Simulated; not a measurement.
The gradient vanishes at this geometry of Si(Me)3Cl.

```xyz
14

C     -0.7458     1.5915    -0.3732
Si     0.1455     0.1140     0.3622
C      1.6092    -0.4005    -0.6920
C     -1.0276    -1.3197     0.6564
Cl     0.8959     0.7020     2.2303
H     -1.1625     1.3371    -1.3603
H     -1.5735     1.9146     0.2741
H     -0.0608     2.4418    -0.5003
H      2.1512    -1.2386    -0.2314
H      1.2711    -0.7189    -1.6905
H      2.3149     0.4326    -0.8197
H     -1.4534    -1.6700    -0.2968
H     -1.8576    -1.0213     1.3124
H     -0.5066    -2.1645     1.1289
```
Charge 0, spin multiplicity 1.

Task: Minimum or saddle, according to PBE/def2-TZVP, unrestricted?

Result: Minimum. Vibrational wavenumbers (cm⁻¹): 141, 159, 160, 168, 168, 213 (the lowest ones). No other multiplicity that converged ends lower. At this point <S²> = 0.00.
